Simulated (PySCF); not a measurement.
# A parent and its derivatives

Method used: TDDFT PBE0/def2-SVPD, vertical, gas phase, core orbitals frozen in the response (PySCF). Geometries: PBE0-D3(BJ)/def2-SVP; one conformer of each isolated species. Triplets are in the Tamm–Dancoff approximation. Relativistic effects are left out although some hold elements past zinc.

Parent: `[H][Ga]([H])([H])<-[NH3]` (Ga(NH3)H3), with lowest singlet excitation energy 5.94 eV, HOMO–LUMO gap 7.04 eV, S1–T1 gap 0.23 eV, HOMO energy -7.46 eV, mean static polarisability 47.9 au. Its spectrum: 5.94 eV (f 0.034 summed over 2 states); 7.23 eV (f 0.140 summed over 2 states); 7.75 eV (f 0.000); 7.86 eV (f 0.045 summed over 2 states); 7.91 eV (f 0.151).

**Question.** How do these changes move the values? donor: NH3 to OCMe2 (`[H][Ga]([H])([H])<-[O]=C(C)C`); donor: NH3 to SMe2 (`[H][Ga]([H])([H])<-[S](C)C`); donor: NH3 to AsMe3 (`[H][Ga]([H])([H])<-[As](C)(C)C`); donor: NH3 to py (`[H][Ga]([H])([H])<-[n]1ccccc1`).

**Answer.** 

| change | SMILES | Δ S1 (eV) | Δ gap (eV) | Δ S1−T1 (eV) | Δ HOMO (eV) | Δ α (au) |
| --- | --- | --- | --- | --- | --- | --- |
| donor: NH3 to OCMe2 | [H][Ga]([H])([H])<-[O]=C(C)C | -1.46 | -1.38 | +0.08 | +0.04 | +29.0 |
| donor: NH3 to SMe2 | [H][Ga]([H])([H])<-[S](C)C | +0.43 | +0.61 | +0.27 | -0.15 | +35.4 |
| donor: NH3 to AsMe3 | [H][Ga]([H])([H])<-[As](C)(C)C | +0.74 | +0.52 | +0.26 | +0.01 | +59.5 |
| donor: NH3 to py | [H][Ga]([H])([H])<-[n]1ccccc1 | -1.64 | -1.87 | +0.09 | +0.29 | +50.4 |

S1 falls most with donor: NH3 to py (-1.64 eV), and it rises most with donor: NH3 to AsMe3 (+0.74 eV). S1 is simply the lowest singlet of each species and needn't be the same kind of state throughout. Over these 4 changes the shifts of S1 and of the HOMO–LUMO gap correlate with r = 0.99.

Lowest levels of each derivative:
- `[H][Ga]([H])([H])<-[O]=C(C)C`: 4.48 eV (f 0.001); 4.69 eV (f 0.050); 5.09 eV (f 0.000)
- `[H][Ga]([H])([H])<-[S](C)C`: 6.37 eV (f 0.003); 6.44 eV (f 0.005); 6.55 eV (f 0.000)
- `[H][Ga]([H])([H])<-[As](C)(C)C`: 6.67 eV (f 0.043 summed over 2 states); 6.69 eV (f 0.029); 6.86 eV (f 0.082 summed over 2 states)
- `[H][Ga]([H])([H])<-[n]1ccccc1`: 4.30 eV (f 0.043); 4.41 eV (f 0.001); 4.81 eV (f 0.000)


Timing: 5 timed runs behind this (TDDFT PBE0/def2-SVPD; inputs of 8 to 17 atoms) took 5.5 s to 3.7 min of wall time each (median 2.1 min), on one thread of Intel Xeon at 2.5 GHz (where recorded). Some hosts were shared with other jobs.
